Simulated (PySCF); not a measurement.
Here is a job for PySCF: a C5H5 cation with one C–H bond (C4–H9) stretched to twice its length, run as a restricted closed-shell singlet. Other spin states and broken-symmetry solutions were not tried, so this need not be the lowest state.
```python
from pyscf import gto, scf, dft

mol = gto.M(
    atom='''
C     0.500745    0.818192   -0.329882
C    -0.705862    1.170094   -0.088733
C    -1.009651   -0.279132    0.338490
C     0.262979   -1.107492    0.193110
C     1.271335   -0.335880   -0.262403
H    -1.359705    2.012629   -0.113411
H    -1.348749   -0.270467    1.378817
H    -1.802422   -0.671869   -0.305416
H     0.322666   -3.203402    0.676549
H     2.300774   -0.509533   -0.498311
''',
    basis='pcseg-1',
    charge=1,
    spin=0,
    verbose=4,
)

mf = dft.RKS(mol)
mf.xc = 'camb3lyp'
mf = mf.density_fit(auxbasis='def2-universal-jkfit')
mf.kernel()
```

Problem. What nuclear repulsion energy does DF-CAMB3LYP/pcseg-1 in PySCF give?

Solution. 147.8019 Eh

Problem. Estimate the HOMO energy that DF-CAMB3LYP/pcseg-1 returns for this input.

Solution. -14.42 eV

Problem. Estimate the Mulliken (on the basis functions themselves) charges in atom order that DF-CAMB3LYP/pcseg-1 returns for this input.

Solution. C1 0.14, C2 0.01, C3 -0.14, C4 -0.16, C5 0.07, H6 0.18, H7 0.23, H8 0.23, H9 0.29, H10 0.17

Problem. What HOMO-LUMO gap does DF-CAMB3LYP/pcseg-1 give?

Solution. 5.97 eV

Problem. What is the computed total energy (DF-CAMB3LYP/pcseg-1)?

Solution. -192.7772 Eh

Problem. What is the computed number of basis functions (DF-CAMB3LYP/pcseg-1)?

Solution. 95
